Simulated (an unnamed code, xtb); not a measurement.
# CH7B2N+: which of two structures lies lower

We compare a, the doublet with the links of `B[NH2+]B[CH2]`, with b, a doublet given by its coordinates. Both are isolated ions in the gas phase, relaxed with PBE0-D3(BJ)/def2-SVP; the shapes shown needn't be the lowest conformers.

a (Å):

```xyz
11

C     0.1771   -0.1912    2.1632
B    -0.0425    1.4118   -0.8982
B    -0.1406    1.1671    1.5861
N     0.7138    1.7021    0.3903
H    -0.9328    2.1617   -1.1713
H     0.2875    0.4355   -1.5045
H    -1.0242    1.9010    1.9227
H     0.7987    2.7194    0.5205
H     1.6482    1.2777    0.3872
H     0.9680   -0.8602    1.8028
H    -0.3967   -0.5815    3.0108
```

b (Å):

```xyz
11

C    -0.3012   -0.4660   -0.3793
B    -1.6320   -0.1810    0.6917
B    -1.2869    0.8100   -0.6363
N    -1.4328    1.3181    0.8162
H    -2.3955   -0.9664    1.1560
H    -2.2513    1.8840    1.0564
H    -0.6024    1.6813    1.3029
H    -1.7110    1.2476   -1.6573
H    -0.3165   -1.0126    0.6397
H    -0.3742   -1.2616   -1.1307
H     0.7141   -0.0309   -0.3057
```

Close contacts (Å): C1–B2 1.73, C1–B3 1.63, B2–B3 1.69, B2–N4 1.52, B3–N4 1.55, C1–H9 1.16, C1–H10 1.10, C1–H11 1.11, B2–H5 1.19, B2–H9 1.56, B3–H8 1.19, N4–H6 1.02, N4–H7 1.03.

Quicker runs give these differences E(b) − E(a): GFN2-xTB −2.6 kcal/mol; HF/STO-3G +42.2 kcal/mol (at GFN2-xTB geometries); r2SCAN-D4/def2-SVP −4.3 kcal/mol (at GFN2-xTB geometries).

Problem. Estimate which is lower in electronic energy at CCSD(T)/def2-SVP + ΔMP2/def2-TZVPP, and by roughly how much.

Solution. The CCSD(T)/def2-SVP + ΔMP2/def2-TZVPP calculation puts structure a lower, by 4.3 kcal/mol.

The same difference at several levels:

| level | geometry | E(b) − E(a) (kcal/mol) | departure from the last row (kcal/mol) | job, with rough time for the two |
| --- | --- | --- | --- | --- |
| GFN2-xTB | GFN2-xTB | −2.6 | −6.9 | optimisation |
| HF/STO-3G | GFN2-xTB | +42.2 | +37.9 | single point, 0.42 s |
| r2SCAN-D4/def2-SVP | GFN2-xTB | −4.3 | −8.5 | single point, 6.3 s |
| PBE0-D3(BJ)/def2-SVP | PBE0-D3(BJ)/def2-SVP | −6.0 | −10.2 | optimisation, 1.9 min |
| HF/def2-SVP | PBE0-D3(BJ)/def2-SVP | +28.4 | +24.1 | part of the CCSD(T) run |
| MP2/def2-SVP | PBE0-D3(BJ)/def2-SVP | +1.8 | −2.5 | part of the CCSD(T) run |
| CCSD(T)/def2-SVP | PBE0-D3(BJ)/def2-SVP | +5.0 | +0.7 | single point |
| CCSD(T)/def2-SVP + ΔMP2/def2-TZVPP | PBE0-D3(BJ)/def2-SVP | +4.3 |  | single point, 59 s |

GFN2-xTB, r2SCAN-D4/def2-SVP, PBE0-D3(BJ)/def2-SVP put the two in the other order. The largest departure from CCSD(T)/def2-SVP + ΔMP2/def2-TZVPP is that of HF/STO-3G, 37.9 kcal/mol. The last row adds to CCSD(T) the change of the MP2 difference between the two basis sets, here −0.7 kcal/mol.

With harmonic frequencies from PBE0-D3(BJ)/def2-SVP (ideal gas, rigid rotor, one conformer each, 600 K, 1 atm): on the last row, ΔE + ΔZPE = +5.3 kcal/mol. A mode under 50 cm⁻¹ makes harmonic enthalpies and free energies unreliable, so none is given.

Open shells are spin-unrestricted. The correlated steps freeze 4 core orbitals. Run with the unnamed code, xtb 6.7.1; the last row on 2 threads of Intel(R) Xeon(R) Platinum 8259CL CPU @ 2.50GHz (Skylake/Cascade Lake) on a shared host.

Wall time of the runs with 11 atoms in the input: unnamed code (12 runs), 0.2 s to 3.3 min each. They ran on 2 threads of Intel Xeon Platinum 8259CL (Skylake/Cascade Lake). The times give a sense of scale. The machines were shared, and the unnamed code was a development build.
